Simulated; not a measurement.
Program: an electronic-structure code. Geometries: PBE0-D4/def2-TZVP. ΔE: electronic, gas phase. CBS: MP2 limit from def2 TZ/QZ plus the TZ coupled-cluster correction, frozen cores. DFT in def2-TZVPP. For Br outer-core shells are correlated without core-valence functions, which leaves a few kJ/mol of doubt a bond. Scalar relativity is left out up to krypton. One conformer a species, not always the lowest.

Reaction (ligand exchange at the Si–C bond): `O=C/N=C\[SiH3]` + `O[SiH](Br)O[SiH3]` → `[SiH3]O[SiH](Br)O[SiH3]` + `C=NC=O`

| level | ΔE (kcal/mol) |
| --- | --- |
| PBE0-D4 | -25.7 |
| ωB97X-V | -27.6 |
| PBE | -23.3 |
| MP2/def2-TZVPP | -28.5 |

Question: What does CCSD(T)/CBS give? (An estimate is asked.)

Answer: The calculation gave: -27.8 kcal/mol. The listed levels differ from it by 2.1, 0.2, 4.5, -0.7 kcal/mol.

Largest T1 diagnostic among the species: 0.017.

In def2-TZVPP, CCSD(T) changes the Hartree–Fock value by +5.7 kcal/mol (the triples alone add +1.1 kcal/mol) and MP2 changes it by +5.0 kcal/mol. From PBE to PBE0 (25 % exact exchange), in def2-TZVPP and without D4, ΔE moves by −2.0 kcal/mol.

CCSD(T)/CBS has its own doubt, a few kJ/mol and more with outer-core shells, so smaller differences from it don't rank the levels.

Wall times of runs on species here: PBE0-D4/def2-TZVP vibrational analysis (3 runs), 70 s to 3 min each. They ran on 2 to 4 threads of AMD EPYC 7B13 or Arm Neoverse N1 (where recorded). Some shared hosts; development build.
